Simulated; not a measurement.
B, 5 electrons, occupied as [He] 2s1.5 2p1 3s0.5 (fractional occupations, a model configuration). Method: scalar-relativistic Kohn-Sham, BLYP, spin-polarised, spherical densities, finite nucleus; open shells are filled with parallel spins first; Fermi nuclear charge, rms radius 2.406 fm; computed with a radial shooting solver on a logarithmic mesh with Libxc functionals.

Unscreened Slater integrals over Kohn-Sham orbitals (cm^-1). They are taken over the spin-up orbitals.

\begin{tabular}{lr}
integral & value \\ \hline
F0(3s,3s) & 26777 \\
F0(3s,2p) & 35282 \\
G1(3s,2p) & 2334.2 \\
F0(3s,2s) & 35472 \\
G0(3s,2s) & 1630.1 \\
F0(3s,1s) & 38030 \\
G0(3s,1s) & 686.38 \\
F0(2p,2p) & 101290 \\
F2(2p,2p) & 46223 \\
F0(2p,2s) & 104400 \\
G1(2p,2s) & 64737 \\
F0(2p,1s) & 144690 \\
G1(2p,1s) & 13002 \\
F0(2s,2s) & 108190 \\
F0(2s,1s) & 152800 \\
G0(2s,1s) & 11001 \\
F0(1s,1s) & 629730 \\
\end{tabular}

Derived for the open shells (J is the average intra-shell exchange parameter used in DFT+U). 2p: J = F2/5 = 9245 cm^-1.

Timing: the calculation behind this took 0.32 s of wall time on one thread (processor not recorded).
